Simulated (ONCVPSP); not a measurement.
**PBE ONCV dataset for potassium (K), scalar-relativistic all-electron reference.**

- Element: K
- Generator: ONCVPSP 4.0.1
- Type: optimised norm-conserving Vanderbilt (ONCV)
- Functional: PBE
- Relativity: scalar-relativistic
- Frozen core: [Ne]
- Valence charge: 9
- Reference configuration: 3s2 3p6 4s1
- Partial waves: 3s+4s: rc 2.30 bohr, ncon 4, nbas 9, qcut 6.9 1/bohr, 3 projectors, debl 2.7 Ha; 3p: rc 1.25 bohr, ncon 4, nbas 7, qcut 6.4 1/bohr, 2 projectors, debl 1.8 Ha; d scattering state at 0.26 Ha: rc 1.25 bohr, ncon 4, nbas 8, qcut 7.6 1/bohr, local
- Local potential: the d channel
- Core correction: none

Calculated quality:

| Quantity | Value |
| --- | --- |
| Cutoffs needed | 16 Ha and 70 Ha (the cutoffs (Ha) at which the residual kinetic energy of the hardest occupied pseudo-wave falls to 1 and 0.1 mHa per electron) The cutoffs count occupied waves only; projector 1 of the d channel, the hardest unoccupied one, needs 75 Ha at the loose tolerance. |
| Ghost test | no bound ghost flagged; GHOST(+) flags only above 600 eV |
| Largest excitation error | -123 meV (all-electron minus pseudo) for 3s1 3p6 4s1, out of 4 test configurations |

Generation and tests took about 4.2 s on one core of a shared server CPU.
